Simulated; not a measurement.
silicon monosulfide (SSi), singlet, at a GFN2-xTB geometry; HF/6-31G*.

A correct input:

The input:
Input:
```yaml
crystal:
  periodic: [false, false, false]
  atoms:
    - {symbol: Si, position_ang: [-0.00000000, -0.00000000, -1.06660351]}
    - {symbol: S, position_ang: [0.00000000, 0.00000000, 0.93327807]}
basis:
  gaussian:
    orbitals: 6-31G*
hamiltonian:
  xc: hf
```

It converges to -686.43738 Eh.

Edit:
Input:
```diff
   gaussian:
-    orbitals: 6-31G*
+  orbitals: 6-31G*
 hamiltonian:
```

Task: What happens when this is run?

Result: The block under gaussian lost its indent. The program stops before any SCF cycle: `Error: YAML parse error: error: line 7 column 11: 'gaussian:' is empty; name the basis at 'orbitals', or remove the key`.

Edit:
Input:
```diff
   gaussian:
-    orbitals: 6-31G*
+    orbitals_basis: 6-31G*
 hamiltonian:
```

Task: What does the program do after this edit?

Result: A key is misspelt. The program stops before any SCF cycle: `Error: YAML parse error: error: line 8 column 5: unknown field 'orbitals_basis', expected one of orbitals, fitting, final_grid, nuclear_model, ghost_atoms, point_charges, symmetry_tolerance_ang, pivot_positions_ang, initial_orbitals, maximum_overlap, occupatio`.

Edit:
```diff
   xc: hf
+magnetization: {spin_polarized: true, initial_magnetization: 2}
```

Task: What does the program do after this edit?

Result: 2 unpaired electrons were typed, another state of the same parity. The run ends without an error, but with the wrong result: -686.35790 Eh against -686.43738 Eh for the correct input (49.87 kcal/mol). Signs: <S^2> 2.02 in place of 0.00.

Edit:
```diff
   xc: hf
+total_charge: 0.5
```

Task: What happens when this is run?

Result: The charge isn't a whole number. The program stops before any SCF cycle: `Error: invalid value for 'total_charge': a molecule in open space takes a whole number`.
